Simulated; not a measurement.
C₃H₁₂Cl₆In₃N₃⁺, that is (Cl2In-mu-NHMe)3 with one electron fewer. Total charge 1; doublet. Geometry PBE-D4/def2-SVP, that of the neutral singlet; atoms count from 1.

Cartesian coordinates in Å:
```
In 0.928 -0.870 1.554
Cl -0.760 0.027 2.976
Cl 2.801 -2.052 2.408
N 1.697 0.915 0.503
C 1.962 2.019 1.465
In 0.492 1.514 -1.251
Cl 0.496 3.886 -1.345
Cl 1.464 0.140 -2.938
N -1.605 0.877 -1.023
C -2.355 1.683 -0.020
In -1.885 -1.318 -0.841
Cl -3.695 -1.719 0.635
Cl -2.004 -2.143 -3.060
N -0.096 -2.206 0.129
C 0.837 -2.895 -0.805
H 2.590 0.624 0.072
H 2.775 1.741 2.170
H 1.048 2.214 2.060
H 2.240 2.956 0.940
H -2.003 1.060 -1.959
H -3.430 1.416 -0.021
H -2.245 2.768 -0.227
H -1.961 1.471 0.993
H -0.527 -2.913 0.748
H 1.290 -2.152 -1.489
H 0.299 -3.636 -1.430
H 1.647 -3.406 -0.245
```

In the def2 sets In takes a core potential; there is no spin–orbit coupling. Single mean-field runs in def2-TZVP are fitted with def2-universal-jkfit.

Question: Estimate the Mulliken populations from the PBE0/def2-TZVP orbitals of the program.

Answer: 
```json
{"atom": "In1", "charge (e)": "0.89", "spin (α − β)": "-0.03"}
{"atom": "Cl2", "charge (e)": "-0.29", "spin (α − β)": "0.08"}
{"atom": "Cl3", "charge (e)": "-0.26", "spin (α − β)": "0.12"}
{"atom": "N4", "charge (e)": "-0.55", "spin (α − β)": "0.16"}
{"atom": "C5", "charge (e)": "-0.33", "spin (α − β)": "0.00"}
{"atom": "In6", "charge (e)": "0.89", "spin (α − β)": "-0.03"}
{"atom": "Cl7", "charge (e)": "-0.30", "spin (α − β)": "0.04"}
{"atom": "Cl8", "charge (e)": "-0.27", "spin (α − β)": "0.12"}
{"atom": "N9", "charge (e)": "-0.58", "spin (α − β)": "0.08"}
{"atom": "C10", "charge (e)": "-0.32", "spin (α − β)": "0.00"}
{"atom": "In11", "charge (e)": "0.92", "spin (α − β)": "-0.03"}
{"atom": "Cl12", "charge (e)": "-0.23", "spin (α − β)": "0.18"}
{"atom": "Cl13", "charge (e)": "-0.23", "spin (α − β)": "0.18"}
{"atom": "N14", "charge (e)": "-0.58", "spin (α − β)": "0.09"}
{"atom": "C15", "charge (e)": "-0.32", "spin (α − β)": "0.00"}
{"atom": "H16", "charge (e)": "0.30", "spin (α − β)": "0.00"}
{"atom": "H17", "charge (e)": "0.19", "spin (α − β)": "0.01"}
{"atom": "H18", "charge (e)": "0.18", "spin (α − β)": "0.00"}
{"atom": "H19", "charge (e)": "0.20", "spin (α − β)": "0.01"}
{"atom": "H20", "charge (e)": "0.30", "spin (α − β)": "0.00"}
{"atom": "H21", "charge (e)": "0.19", "spin (α − β)": "0.01"}
{"atom": "H22", "charge (e)": "0.19", "spin (α − β)": "0.01"}
{"atom": "H23", "charge (e)": "0.16", "spin (α − β)": "0.00"}
{"atom": "H24", "charge (e)": "0.30", "spin (α − β)": "0.00"}
{"atom": "H25", "charge (e)": "0.16", "spin (α − β)": "0.00"}
{"atom": "H26", "charge (e)": "0.19", "spin (α − β)": "0.01"}
{"atom": "H27", "charge (e)": "0.19", "spin (α − β)": "0.01"}
```
Mulliken values depend strongly on the basis.

Question: Where does the spin sit?

Answer: Summed by element: In -0.09, Cl 0.72, N 0.32, C 0.00, H 0.05, of 1 unpaired in all. Largest on single atoms: Cl12 0.18, Cl13 0.18, N4 0.16.

Question: And the Mayer bond orders between heavy atoms (over 0.3)?

Answer: In1–Cl2 0.96 (2.38 Å); In1–Cl3 0.98 (2.37 Å); In1–N4 0.54 (2.21 Å); In1–N14 0.56 (2.21 Å); N4–C5 0.96 (1.49 Å); N4–In6 0.53 (2.21 Å); In6–Cl7 1.02 (2.37 Å); In6–Cl8 0.95 (2.38 Å); In6–N9 0.56 (2.20 Å); N9–C10 0.95 (1.49 Å); N9–In11 0.55 (2.22 Å); In11–Cl12 0.94 (2.37 Å); In11–Cl13 0.94 (2.37 Å); In11–N14 0.55 (2.22 Å); N14–C15 0.94 (1.49 Å).
